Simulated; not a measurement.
Consider the ligand exchange at a Ge–S bond: `C[S][GeH]([CH3])[Cl]` + NH₃ → `[CH3][GeH]([NH2])[Cl]` + CH₃SH.

Calculated with an electronic-structure code (gas phase, PBE0-D4/def2-TZVP geometries, no zero-point term in ΔE). CCSD(T)/CBS is the MP2 limit (def2-TZVPP, def2-QZVPP) plus CCSD(T) − MP2 in def2-TZVPP, frozen cores. This one scheme is used for every species. Functionals use def2-TZVPP. For Ge outer-core shells are correlated without core-valence functions, which leaves a few kJ/mol of doubt a bond. Scalar relativity is left out up to krypton. One conformer a species, not always the lowest.

`C[S][GeH]([CH3])[Cl]`:

Z-matrix (Å, degrees):
```
C
S 1 1.816
H 1 1.091 2 111.4
H 1 1.090 2 106.3 3 118.1
H 1 1.090 2 111.9 3 -123.7
Ge 2 2.211 1 98.0 3 57.4
Cl 6 2.156 2 105.4 1 -167.0
C 6 1.941 2 113.3 1 75.5
H 6 1.541 2 109.4 1 -51.4
H 8 1.090 6 109.2 2 57.7
H 8 1.091 6 110.0 2 -62.1
H 8 1.091 6 109.8 2 177.8
```

NH₃:

Z-matrix (Å, degrees):
```
N
H 1 1.013
H 1 1.013 2 107.1
H 1 1.013 2 107.1 3 -114.5
```

`[CH3][GeH]([NH2])[Cl]`:

```xyz
10

C     0.258   -0.111    1.462
Ge    0.316    0.422   -0.397
N    -0.436   -0.877   -1.430
Cl   -0.783    2.305   -0.531
H    -0.777   -0.270    1.766
H     0.819   -1.037    1.599
H     0.689    0.671    2.086
H     1.708    0.727   -0.966
H    -0.416   -0.694   -2.424
H    -1.377   -1.135   -1.167
```

CH₃SH:

```xyz
6

C     0.314   -0.052   -0.374
S    -0.742   -0.632    0.971
H    -0.263    0.462   -1.142
H     0.762   -0.943   -0.815
H     1.112    0.592   -0.007
H    -1.183    0.572    1.367
```

```json
{"level": "PBE", "ΔE (kcal/mol)": "7.1"}
{"level": "r2SCAN0", "ΔE (kcal/mol)": "6.8"}
```

Task: What does CCSD(T)/CBS give? (An estimate is asked.)

Result: the program gave: +7.2 kcal/mol. The listed levels differ from it by -0.1, -0.4 kcal/mol.

Task: What do rigid-rotor, harmonic-oscillator terms from PBE0-D4/def2-TZVP frequencies (298.15 K, 1 bar) make of the CCSD(T)/CBS value? (Estimate.)

Result: the program gave: ΔZPE = -0.8 kcal/mol, ΔH = +5.6 kcal/mol, ΔS = 5 J/(mol·K), ΔG = +5.3 kcal/mol. Modes under 50 cm⁻¹ make the entropy rough.

Largest T1 diagnostic among the species: 0.010.

Leaving LDA and LC-ωPBE aside and taking each functional with its dispersion term where it has one, the values, not all of them listed here, spread over 2.9 kcal/mol, from CAM-B3LYP-D4 to revPBE-D4. The D4 term adds +1.8 kcal/mol with B3LYP and +1.1 kcal/mol with PBE0; it sums over pairs of atoms, weighted by their polarisabilities, and B3LYP, whose exchange is more repulsive, gets the larger term.

B3LYP here is the variant with VWN-RPA as its local correlation; programs differ in this.

CCSD(T)/CBS has its own doubt, a few kJ/mol and more with outer-core shells, so smaller differences from it don't rank the levels.

Wall times of runs on species here (4 to 12 atoms): revPBE-D4/def2-TZVPP single point (4 runs), 0.3 to 4.8 s each on 2 to 4 threads, plus one NVIDIA H100 GPU for one of the runs; PBE0-D4/def2-TZVPP single point (4 runs), 0.35 to 4.9 s each on 2 to 4 threads, plus one NVIDIA H100 GPU for one of the runs; PBE0-D4/def2-TZVP relaxation (4 runs), 2.4 s to 1.7 min each on 2 to 4 threads, plus one NVIDIA H100 GPU for one of the runs; PBE0-D4/def2-TZVP vibrational analysis (4 runs), 7.5 s to 3.1 min each on 2 to 4 threads, plus one NVIDIA H100 GPU for one of the runs. They ran on various AMD EPYC, Arm Neoverse and Intel Xeon processors (where recorded). Some hosts and some GPUs were shared, so the times are rough. The program was a development build.
